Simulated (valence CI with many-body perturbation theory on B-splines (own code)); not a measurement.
**Fl11+: electric-dipole lines**

Level of theory: configuration interaction combined with many-body perturbation theory (CI+MBPT): three valence electrons over a frozen Dirac-Fock core [Rn] 5f14, radial functions for each j: 9 s, 9 p, 10 d, 8 f, 5 g, 3 h, 1 i, with the one-electron correlation potential Σ1 (screened to all orders), the two-electron term Σ2, the three-electron term Σ3, Breit, model QED; selected single and double excitations, second order for the rest, scaled by the run's own slope (own B-spline code, finite nucleus).

No measured spectrum was set against this ion. As an estimate, terms of the open shell hold to 2 to 4 % of their energy, and close levels can change places. Core correlation moves these levels by up to 14000 cm⁻¹, and in measured spectra 5 to 20 % of such shifts remained as error; rates that hang on mixing are uncertain with them. The list stops below the first excitations out of the core. The start configuration was taken from a lighter ion of the sequence.

Lines 1 to 50 of 60 in falling wavelength, among levels below 43.233 eV, chosen from the strongest by gf and those to the six lowest levels. Wavelengths and rates use the calculated energies, so an error of 2000 cm⁻¹ moves a line at 2141 nm by 43 % and its rate by three times that or more. Electric multipoles are in the length gauge, E1 and E2 with the static RPA response of the core. Weak lines are less certain than strong ones. Lines between different terms over intervals too small for the method are left out, as are lines whose strength nearly cancels. The highest levels of a list are the least certain.

Levels are named by their leading jj configuration (3d3/2^4 stands for four electrons in 3d with j = 3/2), which in mixed levels can hold well under half, so a name can repeat and another be missing. Letters in brackets count levels of one name in rising energy.

```tsv
λ vac (nm)	Upper	Lower	A (s⁻¹)	S (a.u.)
2141	(6d5/2^2 7s) J=1/2	(6d3/2^2 7p1/2) J=3/2	8.19e-01	7.94e-06
966.4	(6d3/2^2 7p1/2) J=5/2	(6d5/2^2 7s) J=7/2	4.44e+00	1.19e-05
892.7	(6d3/2^2 7p1/2) J=1/2	(6d5/2^2 7s) J=1/2	1.69e+00	1.19e-06
781.7	(6d3/2^2 7p1/2) J=5/2	(6d5/2^2 7s) J=5/2	7.25e-01	1.03e-06
692.1	(6d3/2^2 7p1/2) J=3/2	(6d5/2^2 7s) J=3/2	2.16e+02	1.41e-04
414.8	(6d3/2^2 7p1/2) J=3/2	(6d5/2^2 7s) J=5/2	3.63e+02	5.11e-05
329.8	(6d3/2^2 7p1/2) J=1/2	(6d5/2^2 7s) J=3/2	1.70e+04	6.02e-04
178.5	(6d3/2^2 7p1/2) J=5/2	(6d3/2 6d5/2 7s) J=7/2 [b]	6.04e+04	1.02e-03
177.5	(6d3/2^2 7p1/2) J=5/2	(6d3/2 6d5/2 7s) J=3/2 [b]	7.72e+05	1.28e-02
161.0	(6d3/2^2 7p1/2) J=3/2	(6d3/2 6d5/2 7s) J=1/2	3.43e+05	2.82e-03
158.1	(6d3/2^2 7p1/2) J=5/2	(6d3/2 6d5/2 7s) J=5/2 [b]	1.94e+06	2.27e-02
148.3	(6d3/2^2 7p1/2) J=5/2	(6d3/2 6d5/2 7s) J=3/2 [a]	1.60e+05	1.54e-03
147.8	(6d3/2^2 7p1/2) J=3/2	(6d3/2 6d5/2 7s) J=3/2 [b]	1.43e+04	9.11e-05
136.4	(6d3/2^2 7p1/2) J=5/2	(6d3/2 6d5/2 7s) J=5/2 [a]	3.85e+06	2.89e-02
134.1	(6d3/2^2 7p1/2) J=3/2	(6d3/2 6d5/2 7s) J=5/2 [b]	3.83e+06	1.82e-02
128.2	(6d3/2^2 7p1/2) J=1/2	(6d3/2 6d5/2 7s) J=1/2	1.53e+07	3.18e-02
127.6	(6d3/2^2 7p1/2) J=5/2	(6d3/2 6d5/2 7s) J=7/2 [a]	4.45e+04	2.74e-04
127.0	(6d3/2^2 7p1/2) J=3/2	(6d3/2 6d5/2 7s) J=3/2 [a]	1.43e+04	5.79e-05
119.7	(6d3/2^2 7p1/2) J=1/2	(6d3/2 6d5/2 7s) J=3/2 [b]	6.94e+05	1.18e-03
118.2	(6d3/2^2 7p1/2) J=3/2	(6d3/2 6d5/2 7s) J=5/2 [a]	6.96e+06	2.27e-02
105.7	(6d3/2^2 7p1/2) J=1/2	(6d3/2 6d5/2 7s) J=3/2 [a]	3.24e+05	3.78e-04
88.87	(6d3/2^2 7p1/2) J=3/2	(6d3/2^2 7s) J=1/2	4.33e+06	5.99e-03
82.90	(6d3/2^2 7p1/2) J=5/2	(6d3/2^2 7s) J=5/2	8.95e+08	1.51e+00
78.58	(6d3/2^2 7p1/2) J=5/2	(6d3/2^2 7s) J=3/2	1.35e+09	1.94e+00
77.89	(6d3/2^2 7p1/2) J=1/2	(6d3/2^2 7s) J=1/2	2.41e+09	1.12e+00
75.79	(6d3/2^2 7p1/2) J=3/2	(6d3/2^2 7s) J=5/2	2.04e+09	1.75e+00
72.16	(6d3/2^2 7p1/2) J=3/2	(6d3/2^2 7s) J=3/2	6.63e+08	4.92e-01
70.06	(6d3/2^2 7p1/2) J=5/2	(6d5/2^3) J=5/2	1.17e+06	1.19e-03
64.97	(6d3/2^2 7p1/2) J=5/2	(6d5/2^3) J=3/2	1.49e+06	1.21e-03
64.91	(6d3/2^2 7p1/2) J=3/2	(6d5/2^3) J=5/2	2.67e+06	1.44e-03
64.75	(6d3/2^2 7p1/2) J=1/2	(6d3/2^2 7s) J=3/2	3.04e+07	8.15e-03
60.52	(6d3/2^2 7p1/2) J=3/2	(6d5/2^3) J=3/2	2.51e+06	1.10e-03
55.21	(6d3/2^2 7p1/2) J=1/2	(6d5/2^3) J=3/2	1.07e+06	1.79e-04
55.12	(6d3/2^2 7p1/2) J=5/2	(6d3/2 6d5/2^2) J=3/2 [b]	4.80e+05	2.38e-04
51.88	(6d3/2^2 7p1/2) J=3/2	(6d3/2 6d5/2^2) J=3/2 [b]	7.09e+06	1.95e-03
50.12	(6d3/2^2 7p1/2) J=5/2	(6d3/2 6d5/2^2) J=7/2 [b]	6.92e+04	2.58e-05
49.67	(6d3/2^2 7p1/2) J=5/2	(6d3/2 6d5/2^2) J=5/2 [b]	7.32e+07	2.66e-02
48.01	(6d3/2^2 7p1/2) J=5/2	(6d3/2 6d5/2^2) J=5/2 [a]	4.74e+05	1.55e-04
47.94	(6d3/2^2 7p1/2) J=1/2	(6d3/2 6d5/2^2) J=3/2 [b]	1.17e+07	1.28e-03
47.03	(6d3/2^2 7p1/2) J=3/2	(6d3/2 6d5/2^2) J=5/2 [b]	1.12e+08	2.31e-02
46.76	(6d3/2^2 7p1/2) J=5/2	(6d3/2 6d5/2^2) J=3/2 [a]	3.41e+07	1.03e-02
45.53	(6d3/2^2 7p1/2) J=3/2	(6d3/2 6d5/2^2) J=5/2 [a]	1.58e+05	2.95e-05
44.88	(6d3/2^2 7p1/2) J=5/2	(6d3/2 6d5/2^2) J=7/2 [a]	1.32e+06	3.54e-04
44.71	(6d3/2^2 7p1/2) J=3/2	(6d3/2 6d5/2^2) J=1/2	3.06e+06	5.40e-04
44.41	(6d3/2^2 7p1/2) J=3/2	(6d3/2 6d5/2^2) J=3/2 [a]	9.53e+04	1.65e-05
41.75	(6d3/2^2 7p1/2) J=1/2	(6d3/2 6d5/2^2) J=1/2	1.53e+08	1.10e-02
41.56	(6d3/2^2 7p1/2) J=5/2	(6d3/2^2 6d5/2) J=5/2 [b]	3.00e+07	6.38e-03
41.49	(6d3/2^2 7p1/2) J=1/2	(6d3/2 6d5/2^2) J=3/2 [a]	2.57e+06	1.81e-04
39.69	(6d3/2^2 7p1/2) J=3/2	(6d3/2^2 6d5/2) J=5/2 [b]	1.02e+07	1.26e-03
37.90	(6d3/2^2 7p1/2) J=5/2	(6d3/2^2 6d5/2) J=7/2	2.63e+07	4.23e-03
```

Cost: the calculation behind this took 2.2 min of wall time on one thread of Intel Xeon at 2.3 GHz. The host was shared with other jobs, which can slow a run.
